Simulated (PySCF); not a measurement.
# A computed series [MH3(H2O)]−

Computed with PySCF 2.14.0, PBE0, def2-SVP on the ligands, density fitting, scalar-relativistic core potentials, no spin-orbit coupling, vacuum. Each member is relaxed from one template within its symmetry. Distances are means of the shortest metal–ligand contacts, charges and spins Mulliken's; removal energies are rigid, with the ligand's formal charge and no counterpoise, so too large; for an anion taken off a cation in vacuum most of it is the attraction of opposite charges, and multiply charged cations can part far more cheaply with an electron moved from ligand to metal. lcecp potentials hold a fixed number of 4f electrons in the core, out of states, spins and gaps.

```
metal      basis on the metal  point group  M–H (Å)  M–H2O (Å)  charge on M (e)  removal of one H (eV)  strongest infrared band, degenerate modes summed (cm⁻¹)  unstable modes (below −25 cm⁻¹)
   Ce  lcecp-0-SVP with ECP48           Cs    2.438      2.612             0.04                   4.17                                                      911                                0
   Gd  lcecp-0-SVP with ECP54           Cs    2.342      2.526            -0.03                   4.26                                                      964                                0
```

Q: Order these by the M–H distance, lowest first.
A. No, Stuttgart RSC 1997 with ECP60
B. Yb, def2-SVP with ECP28
C. Pb, def2-SVP with ECP60
D. Sm, lcecp-0-SVP with ECP52
E. Tm, lcecp-0-SVP with ECP59

A: C (1.872), A (2.201), B (2.225), E (2.280), D (2.369).

Q: What else do they give?

A: 
| metal | basis on the metal | point group | M–H (Å) | M–H2O (Å) | charge on M (e) | removal of one H (eV) | strongest infrared band, degenerate modes summed (cm⁻¹) | unstable modes (below −25 cm⁻¹) |
| --- | --- | --- | --- | --- | --- | --- | --- | --- |
| Sm | lcecp-0-SVP with ECP52 | Cs | 2.369 | 2.548 | 0.00 | 4.22 | 950 | 0 |
| Tm | lcecp-0-SVP with ECP59 | Cs | 2.280 | 2.470 | 0.00 | 4.24 | 563 | 0 |
| Yb | def2-SVP with ECP28 | C1 | 2.225 | 2.293 | 0.32 | 3.95 | 904 | 0 |
| Pb | def2-SVP with ECP60 | Cs | 1.872 | 3.159 | -0.32 | 4.50 | 1492 | 0 |
| No | Stuttgart RSC 1997 with ECP60 | Cs | 2.201 | 2.416 | 0.62 | 4.10 | 1022 | 0 |

From Ce to Tm the M–H distance shrinks by 0.16 Å, the lanthanide contraction.

Moved off a saddle point of the template and relaxed again: Yb. One start shape was tried for each, so a minimum needn't be the lowest isomer. Oxidation states forced by the potential, rare, strongly oxidising or of another configuration in reality: [CeH3(H2O)]−, [GdH3(H2O)]−.

Cost: 28 timed runs behind this (inputs of 7 atoms) needed 0.9 s to 3.5 min of wall time each (median 28 s), on 2 threads of various Arm Neoverse and Intel Xeon processors. The hosts were shared with other jobs.
